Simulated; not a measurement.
Results of a calculation; reference values are marked as such.
Ionisation ladder of neon, from Ne IV to Ne X. Each ion is in the ground configuration listed by NIST, and IE = E(next ion) - E(this ion), with E = 0 for the bare nucleus. Level of theory: scalar-relativistic Kohn-Sham, PBEsol, spin-polarised, spherical densities, finite nucleus; open shells are filled with parallel spins first; Fermi nuclear charge, rms radius 3.0055 fm (a radial shooting solver on a logarithmic mesh with Libxc functionals).

| species | configuration | E (hartree) | IE, Delta-SCF (eV) | -e(HOMO) (eV) | HOMO | <r> HOMO (bohr) | IE, NIST (eV) | kind | error (eV) |
|---|---|---|---|---|---|---|---|---|---|
| Ne IV | [He] 2s2 2p3 | -124.03391 | 97.508 | 83.600 | 2p up | 0.744 | 97.190 | semi-emp. | +0.318 |
| Ne V | [He] 2s2 2p2 | -120.45056 | 126.82 | 111.82 | 2p up | 0.700 | 126.25 | exp. | +0.6 |
| Ne VI | [He] 2s2 2p1 | -115.79009 | 157.84 | 142.12 | 2p up | 0.664 | 157.93 | exp. | -0.1 |
| Ne VII | [He] 2s2 | -109.98970 | 204.98 | 191.98 | 2s | 0.709 | 207.27 | exp. | -2.3 |
| Ne VIII | [He] 2s1 | -102.45683 | 239.09 | 225.74 | 2s up | 0.686 | 239.10 | semi-emp. | 0.0 |
| Ne IX | [He] | -93.67041 | 1191.6 | 1133.2 | 1s | 0.156 | 1195.8 | theory | -4.2 |
| Ne X | 1s1 | -49.87819 | 1357.3 | 1295.5 | 1s up | 0.150 | 1362.2 | theory | -4.9 |

Reference values: NIST Atomic Spectra Database (exp. = measured, semi-emp. = semi-empirical, theory = theoretical value adopted there). The ionisation energy per charge of the ion left behind rises most, in proportion, at Ne IX ([He]), from 29.886 to 132.41 eV. Against the entries that are not theoretical the mean signed error is -0.1 % and the largest -1.1 %. Open shells are spherical and high-spin; term and fine-structure splittings are not resolved.

Run times: 7 timed runs behind this took 0.04 to 5.2 s of wall time each (median 0.08 s), on one thread (processor not recorded).
